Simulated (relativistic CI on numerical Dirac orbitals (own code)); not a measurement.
## Pa³⁺: computed level list

These numbers are calculated, not measured: Dirac-Coulomb-Breit CI, orbitals from a KLI potential per configuration, model QED (radiative potential, 1s self-energy scaled to tabulated hydrogen-like ionisation energies), valence Slater integrals scaled by 0.75 (own radial code, finite nucleus).

Configuration list (outside the closed core [Rn]): 5f².

The lowest level is 5f² ³H4, with 90 % of that term; Hund's rules for 5f² give ³H with J = 4, in agreement.

```csv
No.,Configuration,Term,J,E (cm⁻¹),%,Next component (%),Landé g
1,5f²,³H,4,0.0,90,9 ¹G,0.821
2,5f²,³F,2,4122.0,91,9 ¹D,0.697
3,5f²,³H,5,4232.2,100,,1.033
4,5f²,¹G,4,7024.6,50,42 ³F,1.088
5,5f²,³F,3,7176.0,100,,1.083
6,5f²,³H,6,8081.9,97,3 ¹I,1.161
7,5f²,³F,4,12116.4,58,40 ¹G,1.140
8,5f²,¹D,2,14737.3,66,26 ³P,1.105
9,5f²,³P,0,16270.0,95,5 ¹S,
10,5f²,¹I,6,17823.7,97,3 ³H,1.005
11,5f²,³P,1,17931.2,100,,1.501
12,5f²,³P,2,20928.7,73,25 ¹D,1.364
13,5f²,¹S,0,37036.0,95,5 ³P,
```

Energies count from the lowest computed level.

The mean weight of the leading LS term, summed over parents, in these 13 levels is 86 %, and that of the leading jj configuration (from the same eigenvectors) 86 %.

One configuration and one scale for all Slater integrals: terms of lower spin can come out thousands of cm⁻¹ low, and their order can be wrong.

Landé's interval rule says that E(J) − E(J−1) = AJ with one A. For the ground term the intervals give A = 846.4, 641.6 cm⁻¹ for J = 5, 6; the multiplet is regular.

LS names give the leading component of a level, which can be under half, so a name can repeat, a term be missing and a line seem to break the LS rules.

Time and hardware: the calculation behind this needed 0.18 s of wall time on one thread (processor not recorded).
